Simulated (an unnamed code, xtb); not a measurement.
## Relative energy of two isomers of C2H8O4Si2

Structure a is `O[Si@@H]1OC[C@@H](O[SiH3])O1`, a singlet and structure b is `O[SiH2]O[SiH]1OCCO1`, a singlet. Both are isolated molecules in the gas phase, relaxed with B3LYP/def2-SVP; each stands in its lowest conformer found.

Estimate which is lower in electronic energy at CCSD(T)/def2-SVP + ΔMP2/def2-TZVPP, and by roughly how much.

The CCSD(T)/def2-SVP + ΔMP2/def2-TZVPP calculation puts structure b lower, by 162.6 kJ/mol.

The same difference at several levels:

| level | geometry | E(b) − E(a) (kJ/mol) | departure from the last row (kJ/mol) | job, with rough time for the two |
| --- | --- | --- | --- | --- |
| B3LYP/def2-SVP | B3LYP/def2-SVP | −137.9 | +24.8 | optimisation, 2 min |
| HF/def2-SVP | B3LYP/def2-SVP | −150.7 | +11.9 | part of the CCSD(T) run |
| MP2/def2-SVP | B3LYP/def2-SVP | −143.7 | +18.9 | part of the CCSD(T) run |
| CCSD(T)/def2-SVP | B3LYP/def2-SVP | −136.2 | +26.4 | single point |
| CCSD(T)/def2-SVP + ΔMP2/def2-TZVPP | B3LYP/def2-SVP | −162.6 |  | single point, 2.2 min |

As drawn, b has 1 O–Si, 1 C–H in place of 1 C–O, 1 Si–H.

None of the levels shown reverses the order. The largest departure from CCSD(T)/def2-SVP + ΔMP2/def2-TZVPP is that of CCSD(T)/def2-SVP, 26.4 kJ/mol. Levels run at GFN2-xTB geometries aren't shown. The last row adds to CCSD(T) the change of the MP2 difference between the two basis sets, here −26.4 kJ/mol, a large step that makes the value less sure.

With thermal terms from frequencies at re-optimised GFN2-xTB minima (ideal gas, soft modes damped towards free rotors, one conformer each, 298.15 K, 1 atm): on the last row, ΔE + ΔZPE = −156.2, ΔH = −154.8, ΔG = −160.0 kJ/mol.

The correlated steps freeze 16 core orbitals. Mirror images aren't counted in ΔG. Codes used: unnamed code, xtb 6.7.1; the last row on 4 threads of Arm Neoverse V1 on a shared host.

Wall time of the runs with 16 atoms in the input: unnamed code (10 runs), 0.24 to 73 s each. They ran on 4 threads of Arm Neoverse V1. The machines were shared, and the unnamed code was a development build.
